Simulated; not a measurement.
Initial-state core-level shifts of neutral moscovium when its valence configuration changes from [Rn] 5f14 6d10 7s2 7p3. All-electron calculation, scalar-relativistic Kohn-Sham, PBE, spin-polarised, spherical densities, finite nucleus; open shells are filled with parallel spins first (spin-orbit coupling, left out, can overturn this in heavy ions); Fermi nuclear charge, rms radius 6.1 fm (estimated from 0.836 A^(1/3) + 0.57 fm). Program: a radial shooting solver on a logarithmic mesh with Libxc functionals. Shifts are changes of the shell-averaged eigenvalues in eV (positive: less bound); the change of the density at the nucleus, which sets a Mossbauer isomer shift, is in e/bohr^3, on a base of 5.385e+07.

\begin{tabular}{lrrrrr}
valence & 3p & 4p & 4d & 6p & density at nucleus \\ \hline
5f14 6d8 7s2 7p5 & -9.802 & -9.703 & -9.704 & -8.454 & +1087 \\
5f14 6d9 7s1 7p5 & -7.207 & -7.168 & -7.167 & -6.489 & -2859 \\
5f13 6d10 7s2 7p4 & -16.149 & -15.519 & -15.484 & -7.302 & +1786 \\
5f13.5 6d10 7s2 7p3.5 & -8.039 & -7.733 & -7.715 & -3.663 & +889 \\
5f13 6d9 7s2 7p5 & -21.108 & -20.420 & -20.384 & -11.514 & +2344 \\
5f13.5 6d8 7s2 7p5.5 & -17.878 & -17.459 & -17.442 & -12.032 & +1988 \\
5f14 6d9.5 7s1 7p4.5 & -4.800 & -4.786 & -4.785 & -4.423 & -3049 \\
5f14 6d9 7s2 7p4 & -4.933 & -4.887 & -4.888 & -4.307 & +549 \\
5f13.5 6d10 7p5.5 & -12.638 & -12.345 & -12.326 & -8.099 & -6034 \\
\end{tabular}

Run times: 10 timed runs behind this took 0.52 to 0.57 s of wall time each (median 0.54 s), on one thread (processor not recorded).
